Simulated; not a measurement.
Species: neutral seaborgium. Configuration: [Rn] 5f14 6d4 7s2. Calculated with a radial shooting solver on a logarithmic mesh with Libxc functionals: Dirac Kohn-Sham, exchange-only B88, spin-unpolarised, spherical densities, finite nucleus; open shells are shared between the two j in proportion to 2j + 1; Fermi nuclear charge, rms radius 5.97 fm (estimated from 0.836 A^(1/3) + 0.57 fm).

Unscreened Slater integrals over Kohn-Sham orbitals (cm^-1). Large and small components are both included.

F0(6d5/2,6d5/2): 79795
F2(6d5/2,6d5/2): 39974
F4(6d5/2,6d5/2): 25881
F0(6d5/2,6d3/2): 83937
F2(6d5/2,6d3/2): 42159
G2(6d5/2,6d3/2): 41940
G4(6d5/2,6d3/2): 27275
F0(6d5/2,7s1/2): 70575
G2(6d5/2,7s1/2): 29036
F0(6d5/2,5f7/2): 104660
F2(6d5/2,5f7/2): 27109
F4(6d5/2,5f7/2): 12969
G1(6d5/2,5f7/2): 10661
G3(6d5/2,5f7/2): 8720.8
G5(6d5/2,5f7/2): 6778.7
F0(6d3/2,6d3/2): 88726
F2(6d3/2,6d3/2): 45149
F0(6d3/2,7s1/2): 73159
G2(6d3/2,7s1/2): 26983
F0(6d3/2,5f7/2): 114300
F2(6d3/2,5f7/2): 32604
G3(6d3/2,5f7/2): 11472
G5(6d3/2,5f7/2): 8849.0
F0(7s1/2,7s1/2): 65326
F0(7s1/2,5f7/2): 84064
G3(7s1/2,5f7/2): 3490.2
F0(5f7/2,5f7/2): 226720
F2(5f7/2,5f7/2): 113800
F4(5f7/2,5f7/2): 75036
F6(5f7/2,5f7/2): 55412

Run time: the run behind this took 0.29 s (wall time) on one thread (processor not recorded).
